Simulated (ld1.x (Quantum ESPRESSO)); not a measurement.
# Scattering properties, PAW potential for Tb

terbium, PAW, made with ld1.x (Quantum ESPRESSO) 7.5 (PBE, scalar-relativistic). Core [Kr], reference 4d10 4f9 5s2 5p6 5d0 6s2 6p0. Waves: 5s (bound): rcut 2.40, rcutus 2.65 bohr; 6s (bound): rcut 2.40, rcutus 2.65 bohr; 5p (bound): rcut 2.10, rcutus 2.50 bohr; 6p (bound, empty): rcut 2.10, rcutus 2.50 bohr; 4d (bound): rcut 1.05, rcutus 1.15 bohr; 5d (bound, empty): rcut 1.05, rcutus 1.15 bohr; 4f (bound): rcut 1.10, rcutus 1.35 bohr; 4f channel at 0.65 Ry: rcut 1.10, rcutus 1.35 bohr. Local part: all-electron potential smoothed inside 1.90 bohr (lloc = -1). Core correction: Bessel-smoothed model core, default radius (core density twice the valence density). Augmentation charge: GAUSS, radius 0.85 bohr.

The phase is arctan(r·u′/u) with u = r·R(r), unwrapped; energies in Ry, scanned from -13 to 5 Ry. A pole is an energy at which the radial function vanishes at the test radius. The pseudo phase is shifted by a multiple of π to meet the all-electron one at the reference energy, and phase errors are pseudo minus all-electron; the curves can meet again beyond the range given. Levels narrower than the energy grid can be missing from the lists of poles.

```csv
channel,radius (bohr),reference energy (Ry),"poles, all-electron","poles, pseudo",unbroken range about the reference energy with phases within 0.05 rad,phase error 1 Ry above the reference energy (rad)
s,2.91,-0.27,"-3.44, 2.58","-3.44, 2.57",the whole range,-0.001
p,2.91,-0.09,"-1.66, 3.95","-6.38, -1.66, 3.67",above -6.3,-0.024
d,2.91,-0.10,0.76,0.76,below 2.6,+0.002
f,2.91,-0.22,"-0.18, 3.60","-0.18, 3.61",the whole range,-0.000
```

The ghost test of this file was not conclusive. Its overlap operator is not positive definite in a basis up to 400 Ry (lowest eigenvalue s -0.0031, p -0.17), so the file is unfit for use: the generalised eigenproblem breaks down once the basis is large enough, and its test numbers describe a broken file.

Phases in the f channel:

| E (Ry) | all-electron | pseudo |
| --- | --- | --- |
| -13.00 | 1.478 | 1.478 |
| -12.52 | 1.476 | 1.476 |
| -12.04 | 1.475 | 1.475 |
| -11.56 | 1.473 | 1.473 |
| -11.08 | 1.471 | 1.471 |
| -10.60 | 1.469 | 1.469 |
| -10.12 | 1.466 | 1.466 |
| -9.64 | 1.464 | 1.464 |
| -9.16 | 1.462 | 1.462 |
| -8.68 | 1.459 | 1.459 |
| -8.20 | 1.456 | 1.456 |
| -7.72 | 1.452 | 1.452 |
| -7.24 | 1.449 | 1.449 |
| -6.76 | 1.445 | 1.445 |
| -6.28 | 1.441 | 1.441 |
| -5.80 | 1.436 | 1.436 |
| -5.32 | 1.431 | 1.431 |
| -4.84 | 1.425 | 1.425 |
| -4.36 | 1.418 | 1.418 |
| -3.88 | 1.411 | 1.411 |
| -3.40 | 1.402 | 1.402 |
| -2.92 | 1.391 | 1.391 |
| -2.44 | 1.378 | 1.378 |
| -1.96 | 1.361 | 1.361 |
| -1.48 | 1.339 | 1.339 |
| -1.00 | 1.307 | 1.307 |
| -0.52 | 1.236 | 1.236 |
| -0.04 | -1.814 | -1.814 |
| 0.44 | -1.957 | -1.958 |
| 0.92 | -2.146 | -2.146 |
| 1.40 | -2.678 | -2.678 |
| 1.88 | -3.864 | -3.864 |
| 2.36 | -4.391 | -4.391 |
| 2.84 | -4.576 | -4.575 |
| 3.32 | -4.671 | -4.671 |
| 3.80 | -4.738 | -4.737 |
| 4.28 | -4.798 | -4.796 |
| 4.76 | -4.865 | -4.861 |

The run behind this took 4.2 s (wall time) on one thread (processor not recorded).
